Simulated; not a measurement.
Cu(C2H4)(OH) (C2H5CuO). Charge 0, multiplicity 1. Geometry PBE0-D4/def2-SVP, basis def2-TZVP.

```
run  HOMO (eV)  LUMO (eV)
  A      -5.54      -2.42
  B      -6.91      -1.47
  C      -8.15      -0.47
  D      -6.54      -1.77
  E      -5.70      -2.29
  F      -6.34      -1.92
```

B3LYP takes the VWN-RPA correlation. HSE06 is defined as in plane-wave codes, on full-range PBE exchange.

Question: The runs used B3LYP, CAM-B3LYP, HSE06, PBE, r2SCAN, r2SCAN0. Estimate which is which.

Answer: A PBE (0 % exact exchange); B r2SCAN0 (25 % exact exchange); C CAM-B3LYP (range-separated); D B3LYP (20 % exact exchange); E r2SCAN (0 % exact exchange); F HSE06 (range-separated). Exact exchange lowers occupied and raises empty levels; among semilocal functionals meta-GGAs tend to open the gap a little, and such runs are hard to tell apart. The gap grows from 3.12 eV (PBE) to 7.68 eV (CAM-B3LYP).

Run times: 6 timed runs behind this (inputs of 9 atoms) needed 2.4 to 6 s of wall time each (median 3.7 s), on 4 threads of Arm Neoverse N1. The hosts were shared, so the times are rough. The program was a development build.
